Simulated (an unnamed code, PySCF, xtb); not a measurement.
Stretching the Si1–H2 bond in CH4OSi (SMILES CO[SiH]) (multiplicity 1 held, fragments rigid). Energies count from the point at 1.549 Å.
Geometry at that point (charge 0, multiplicity 1):
```xyz
7

Si    -0.408    -0.679     0.918
H     -1.310    -1.188    -0.234
O      0.451     0.419     0.047
C      0.383     0.782    -1.326
H      0.153     1.846    -1.401
H      1.353     0.599    -1.790
H     -0.386     0.203    -1.843
```

R- and RO- levels are restricted; in cc, def2 and unpolarised 6-31G sets they are followed outwards from rest. U- levels take the lowest unrestricted solution at each point, which mixes spins at long bonds. Active spaces are followed from a long bond inwards. Curves can end on different states.

Correlated levels freeze the cores. Rows in 6-31G* carry no dispersion term and start afresh at each structure (6-31G* with six Cartesian d functions). MP2/6-31G* freezes PySCF's default core.

Programs: unnamed code; PySCF for 6-31G* rows; xtb for the GFN methods. Each number belongs to the level named beside it. The GFN methods have no spin term and hold the electronic entropy of 300 K.

```tsv
level	energy at R = 4.958 Å (kcal/mol)
GFN2-xTB	77.45
R-PBE/cc-pV(T+d)Z	91.77
U-PBE/cc-pV(T+d)Z	74.13
R-MP2/6-31G*	[?]
R-MP2/cc-pV(T+d)Z	[?]
U-SCS-MP2/cc-pV(T+d)Z	74.60
R-CCSD/cc-pV(T+d)Z	89.04
FIC-NEVPT4(SD) on CASSCF(2,2)/cc-pV(T+d)Z	75.67
FIC-MRCISD+Q on CASSCF(2,2)/cc-pV(T+d)Z	77.28
```

At this length R-CCSD, built on a closed-shell reference, ends too high (89.04 kcal/mol against 77.28 for FIC-MRCISD+Q), which is a failure of the method and not the bond's true energy.

Question: Complete the blanks.

Answer: 
- R-MP2/6-31G*, energy at R = 4.958 Å (kcal/mol): 99.83
- R-MP2/cc-pV(T+d)Z, energy at R = 4.958 Å (kcal/mol): 112.02

Doubts at one or more of the structures used: a restricted determinant that unrestricted orbitals would lower (R-PBE/cc-pV(T+d)Z, R-MP2/6-31G*, R-MP2/cc-pV(T+d)Z, R-CCSD/cc-pV(T+d)Z); a spin-contaminated determinant (U-PBE/cc-pV(T+d)Z, U-SCS-MP2/cc-pV(T+d)Z); other coupled-cluster roots lie near (R-CCSD/cc-pV(T+d)Z); T1 above 0.05 (R-CCSD/cc-pV(T+d)Z).
